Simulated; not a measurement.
Input:

Input:
```yaml
crystal:
  periodic: [false, false, false]
  atoms:
    - {symbol: C, position_ang: [-1.74950841, -0.66077670, -0.05467684]}
    - {symbol: C, position_ang: [-0.27518826, -0.68224116, -0.58693417]}
    - {symbol: Sn, position_ang: [1.02730703, 0.93303627, 0.22770547]}
    - {symbol: Cl, position_ang: [1.50570855, 2.66335617, -1.30794512]}
    - {symbol: Cl, position_ang: [0.30457247, 2.04019782, 2.19900200]}
    - {symbol: Cl, position_ang: [3.15269638, 0.11966109, 0.80000169]}
    - {symbol: H, position_ang: [-1.72706316, -0.76333874, 1.04014574]}
    - {symbol: H, position_ang: [-2.23792493, -1.46626073, -0.46954959]}
    - {symbol: H, position_ang: [0.23681000, -1.58793192, -0.32339215]}
    - {symbol: H, position_ang: [-0.30636002, -0.51442984, -1.62296666]}
basis:
  gaussian:
    orbitals: def2-TZVP
hamiltonian:
  xc: b3lyp
  dispersion: d3bj
magnetization: {spin_polarized: true, initial_magnetization: 1}
relax: {f_tol: 0.002, max_steps: 150}
```

Problem. What final total energy does it print?

Solution. -1673.82994 Eh (B3LYP-D3(BJ)/def2-TZVP). This is not the energy of the starting radical, •CH2CH2SnCl3: the Sn–C bond breaks during the relaxation, which ends at a loose complex of ethylene and the SnCl3 radical (a doublet). The basis has 247 functions, with an effective core potential on Sn.
